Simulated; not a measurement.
Results of a calculation; reference values are marked as such.
Problem. Code: a radial shooting solver on a logarithmic mesh with Libxc functionals. Model: non-relativistic Kohn-Sham, LDA (Slater exchange, VWN5 correlation), spin-polarised, spherical densities, point nucleus. Response by self-consistent Sternheimer equations with the Hartree and adiabatic LDA kernel. Estimate the static dipole polarisabilities of Rb+ ([Kr]) and Tc7+ ([Kr]) and the C6 coefficients of the three pairs.

Solution. alpha = 9.511 and 1.475 bohr^3; C6 = 57.99 (Rb+-Rb+), 13.22 (Rb+-Tc7+), 3.657 (Tc7+-Tc7+) hartree bohr^6.

Time and hardware: of two timed runs behind this, the shorter needed 0.79 s of wall time and the longer 0.88 s, on one thread (processor not recorded).
